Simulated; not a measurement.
Kinetic energies: the exact non-interacting value of the Kohn-Sham orbitals and orbital-free approximations, in hartree. Species: Al+ [Ne] 3s2; Cd [Kr] 4d10 5s2; C2+ [He] 2s2; Hs2+ [Rn] 5f14 6d5 7s1. Calculated with a radial shooting solver on a logarithmic mesh with Libxc functionals: non-relativistic Kohn-Sham, exchange-only PBE, spin-polarised, spherical densities, point nucleus. Every spin shell is full or empty, so the densities are truly spherical. Functionals are evaluated on that one density, not self-consistently.

functional	Al+	Cd	C2+	Hs2+
exact	241.591	5464.52	36.3654	37551.3
Thomas-Fermi	222.91	5172.1	32.548	35983
von Weizsacker	156.51	2301.3	32.968	12012
TF + vW	379.41	7473.4	65.516	47995
TF + vW/9	240.30	5427.8	36.211	37318
LC94	241.88	5468.7	36.218	37568
revAPBEK	243.19	5481.7	36.514	37617
Pearson	237.12	5414.1	34.705	37272
LKT	321.71	6529.6	55.192	42894
PG1	306.88	6301.8	52.539	41705
DePristo-Kress	241.50	5460.2	35.711	37478
Ernzerhof	242.03	5443.3	36.930	37385

Time and hardware: 4 timed runs behind this needed 0.12 to 0.5 s of wall time each, on one thread (processor not recorded).
